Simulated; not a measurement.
`[GaH2][I]` + `PS` → `S[PH][GaH2]` + HI  (ligand exchange at a Ga–I bond)

Program: an electronic-structure code. Geometries: PBE0-D4/def2-TZVP. ΔE: electronic, gas phase. CCSD(T)/CBS is the MP2 limit (def2-TZVPP, def2-QZVPP) plus CCSD(T) − MP2 in def2-TZVPP, frozen cores. This one scheme is used for every species. Functionals use def2-TZVPP. B3LYP here is the variant with VWN-RPA as its local correlation; programs differ in this. def2 core potentials past Kr. For Ga, I outer-core shells are correlated without core-valence functions, which leaves a few kJ/mol of doubt a bond. Scalar relativity is left out up to krypton. One conformer a species, not always the lowest. Close contacts that the SMILES don't draw, and that count in the energies: Ga···S 2.53 Å in `S[PH][GaH2]`.

(1) Is it downhill or uphill in electronic energy at CCSD(T)/CBS, and by how much? (Best estimate.)

(2) What do these levels give: LDA (SPW92), revPBE-D4, BLYP-D4, B3LYP-D4, r2SCANh-D4, ωB97M-V, PBE, PBE0, r2SCAN0, CAM-B3LYP, HF/def2-QZVPP, SCS-MP2/def2-QZVPP? (An estimate is asked.)

Largest T1 diagnostic among the species: 0.014.

Answers

(1) The calculation gave: Uphill: ΔE = +18.6 kcal/mol.

(2) The program gave: LDA (SPW92) 13.2, revPBE-D4 16.1, BLYP-D4 18.3, B3LYP-D4 19.9, r2SCANh-D4 18.6, ωB97M-V 19.5, PBE 17.3, PBE0 19.3, r2SCAN0 19.9, CAM-B3LYP 21.7, HF/def2-QZVPP 30.4, SCS-MP2/def2-QZVPP 20.9 kcal/mol.

The D4 term adds −1.9 kcal/mol with B3LYP and −1.0 kcal/mol with PBE0; it sums over pairs of atoms, weighted by their polarisabilities, and B3LYP, whose exchange is more repulsive, gets the larger term. In def2-TZVPP, CCSD(T) changes the Hartree–Fock value by −11.9 kcal/mol (the triples alone add −1.8 kcal/mol) and MP2 changes it by −11.0 kcal/mol.

Wall times of runs on species here (2 to 7 atoms): revPBE-D4/def2-TZVPP single point (4 runs), 0.3 to 1.1 s each; PBE0-D4/def2-TZVPP single point (4 runs), 0.35 to 1.5 s each; r2SCANh-D4/def2-TZVPP single point (4 runs), 0.65 to 2.3 s each; wB97M-V/def2-TZVPP single point (4 runs), 1.2 to 4.7 s each; PBE0-D4/def2-TZVP relaxation (4 runs), 2 to 18 s each; CCSD(T)/def2-QZVPP single point (2 runs), 2.6 to 47 s each. They ran on 2 threads of AMD EPYC 9R45 or Arm Neoverse V1 (where recorded). Some hosts were shared with other jobs. The program was a development build.
